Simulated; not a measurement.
Kinetic energies: the exact non-interacting value of the Kohn-Sham orbitals and orbital-free approximations, as 100 (|E| - |E exact|)/|E exact|, negative where the magnitude is too small. Species: Ag [Kr] 4d10 5s1; Rn [Rn]; Ca [Ar] 4s2; Tc2+ [Kr] 4d5; Ho60+ [He] 2s2 2p3. Method: non-relativistic Kohn-Sham, exchange-only LDA, spin-polarised, spherical densities, point nucleus; computed with a radial shooting solver on a logarithmic mesh with Libxc functionals. Every spin shell is full or empty, so the densities are truly spherical. Functionals are evaluated on that one density, not self-consistently.

\begin{tabular}{lrrrrr}
functional & Ag & Rn & Ca & Tc2+ & Ho60+ \\ \hline
exact (hartree) & 5190.58 & 21852.3 & 674.160 & 4197.63 & 7000.00 \\
Thomas-Fermi & -5.39 & -4.50 & -6.96 & -5.54 & -7.91 \\
TF + vW/5 & +3.08 & +2.41 & +4.36 & +3.20 & +5.50 \\
APBEK & +0.12 & +0.06 & +0.18 & +0.13 & 0.00 \\
Perdew 92 & -0.67 & -0.65 & -0.66 & -0.67 & -0.44 \\
Thakkar & -0.55 & -0.79 & -0.23 & -0.52 & -0.23 \\
Pearson & -0.94 & -0.80 & -1.42 & -0.97 & -2.53 \\
LKT & +19.61 & +15.48 & +27.83 & +20.34 & +35.85 \\
DePristo-Kress & -0.09 & -0.19 & -0.01 & -0.07 & -0.47 \\
\end{tabular}

Cost: 5 timed runs behind this took 0.11 to 0.41 s of wall time each (median 0.26 s), on one thread (processor not recorded).
